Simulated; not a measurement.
Species: the californium ion Cf6+. Configuration: [Rn] 5f5 7s1 (not the ground configuration). Method: scalar-relativistic Kohn-Sham, PBE, spin-unpolarised, spherical densities, point nucleus; computed with a radial shooting solver on a logarithmic mesh with Libxc functionals.

Local quantities along the radius. ELF = 1/(1 + alpha^2) is the electron localisation function; alpha = (tau - tau_W)/tau_unif compares the Pauli kinetic energy density with that of the uniform gas. tau is taken from the large components.

```
   r/bohr * ELF (the largest magnitude, 0.999, reaches the edge; | marks zero)
 0.001295 |                                                      *
 0.001769 |                                                      *
 0.002397 |                                                      *
 0.003275 |                                                      *
 0.004475 |                                                      *
 0.006113 |                                                     *
 0.008285 |                                                *
  0.01132 |                                  *
  0.01546 |                   *
  0.02096 |                    *
  0.02863 |                                   *
  0.03911 |                                        *
  0.05301 |                            *
  0.07242 |                   *
  0.09893 |                                  *
   0.1352 |                                 *
   0.1832 |                *
   0.2502 |                                  *
   0.3419 |                                  *
   0.4633 |                *
    0.633 |                                 *
   0.8647 |                         *
    1.172 |                        *
    1.601 |                            *
    2.187 |          *
    2.988 |           *
     4.05 |                         *
    5.533 |                         *
```

On this mesh the ELF has minima near r = 0.018, 0.072, 0.18, 0.46, 1.0, 2.5 bohr, which separate the shells, and maxima near 0.039 (0.74), 0.12 (0.70), 0.29 (0.71), 0.63 (0.62), 1.4 (0.55).

Time and hardware: the calculation behind this took 0.26 s on one thread of Arm Neoverse N1. The host was shared with other jobs.
